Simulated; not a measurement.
Basis sets compared for [Al(SCN)(H2O)5]2+ (CH₁₀AlNO₅S²⁺). Total charge 2; singlet. Geometry PBE-D4/def2-SVP. The program on 4 threads of Arm Neoverse V2 on a shared host; times are rough, and most runs start from earlier orbitals.

```tsv
atom	x (Å)	y (Å)	z (Å)
Al1	0.0357	-0.0562	-0.1885
C2	-1.7997	-1.6052	1.3204
N3	-1.8410	-1.2618	2.4511
O4	1.3044	1.4464	-0.2344
O5	-1.4375	1.2323	0.0186
O6	1.5197	-1.2899	-0.5701
O7	-0.0643	0.2950	-2.1476
O8	0.3691	-0.0057	1.7204
S9	-1.4869	-1.8341	-0.3215
H10	1.5549	1.9593	-1.0328
H11	1.6644	1.9046	0.5556
H12	-2.3561	0.8855	0.0989
H13	-1.4193	2.1164	0.4475
H14	1.3291	-2.2557	-0.5286
H15	2.4917	-1.1629	-0.6334
H16	-0.8551	0.7280	-2.5394
H17	0.2825	-0.3267	-2.8247
H18	1.1557	-0.3936	2.1604
H19	-0.4473	-0.3757	2.2482
```

Another isomer (singlet) lies 0.99 eV lower at PBE0-D4/def2-TZVP; other spin states weren't run for this one.

```csv
level,functions,energy (Eh),HOMO (eV),LUMO (eV),wall time
PBE-D4/def2-SVP,184,-1113.8271,-13.85,-9.61,2.3 s
PBE0-D4/def2-SVP,184,-1113.8873,-15.06,-8.63,3.7 s
```

Question: Estimate the rows for PBE-D4/def2-TZVP (with forces), PBE0-D4/def2-TZVP.

Answer: 
| level | functions | energy (Eh) | HOMO (eV) | LUMO (eV) | wall time |
| --- | --- | --- | --- | --- | --- |
| PBE-D4/def2-TZVP (with forces) | 351 | -1114.6134 | -13.94 | -9.90 | 5.5 s |
| PBE0-D4/def2-TZVP | 351 | -1114.6667 | -15.09 | -8.93 | 11 s |
